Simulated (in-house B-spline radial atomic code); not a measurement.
Removing one electron from the radium ion Ra²⁺

Closed shell [Xe] 4f14 5d10 6s2 6p6. Computed with an all-electron radial atomic-structure program (B-spline basis): Koopmans values of Dirac-Hartree-Fock plus a diagonal self-energy, in second order or with its direct term screened (direct RPA, with the hole-particle interaction, or full time-dependent Hartree-Fock), linearised in energy; no-pair Dirac-Coulomb Hamiltonian, finite nucleus. Shifts add to the Koopmans value (the ΔSCF shift is orbital relaxation alone); the final value takes TDHF screening with Breit and QED.

Command:
```bash
python run_mb.py task.json out
```
Settings (nuclear radius in fm, box in bohr, cutoff in hartree):
```
basis_form          2
Z                   88
core_configuration  [Xe] 4f14 5d10 6s2 6p6
rms_radius          5.7211
mass_number         226
speed_of_light      137.036
box_radius          16.642
lmax                7
intervals           63
virtual_cutoff      30976.0
```

Cost of the run: 5.2 min on 1 thread of AMD EPYC 7571 (shared host).

Energies in eV:

```
subshell  Koopmans  ΔSCF shift  second order  direct RPA  hole-particle   TDHF  Breit + QED  final
   6p3/2     31.75      -0.515             ?           ?              ?      ?            ?      ?
   6p1/2     38.18      -0.713         0.376       0.547          0.273  0.295       -0.076  38.40
```

(1) What does the self-energy do to 6p3/2?

Answers

(1) It shifts the removal energy by 0.740 eV in second order, 0.608 with direct RPA, 0.520 with the hole-particle term and 0.569 with TDHF screening (quasi-particle weight 0.956); Breit and QED add -0.009 eV. The final value is 32.31 eV, against 31 ± 1.6 eV (NIST, tabulated theory).
